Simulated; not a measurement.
In+, configuration [Kr] 4d9.5 5s2 5p0.5 (fractional occupations, a model configuration). All-electron calculation, Dirac Kohn-Sham, PBEsol, spin-unpolarised, spherical densities, point nucleus; open shells are shared between the two j in proportion to 2j + 1. Program: a radial shooting solver on a logarithmic mesh with Libxc functionals.

Unscreened Slater integrals over Kohn-Sham orbitals (cm^-1). Large and small components are both included.

integral          value
F0(5p3/2,5p3/2)   64392
F2(5p3/2,5p3/2)   34329
F0(5p3/2,5p1/2)   65516
G2(5p3/2,5p1/2)   34815
F0(5p3/2,5s1/2)   71405
G1(5p3/2,5s1/2)   45236
F0(5p3/2,4d5/2)   81470
F2(5p3/2,4d5/2)   20905
G1(5p3/2,4d5/2)  7606.9
G3(5p3/2,4d5/2)  6480.4
F0(5p1/2,5p1/2)   66718
F0(5p1/2,5s1/2)   73061
G1(5p1/2,5s1/2)   47744
F0(5p1/2,4d5/2)   84166
G3(5p1/2,4d5/2)  7319.6
F0(5s1/2,5s1/2)   82111
F0(5s1/2,4d5/2)  100630
G2(5s1/2,4d5/2)   14769
F0(4d5/2,4d5/2)  170880
F2(4d5/2,4d5/2)   85108
F4(4d5/2,4d5/2)   55764

The calculation behind this took 0.13 s (wall time) on one thread (processor not recorded).
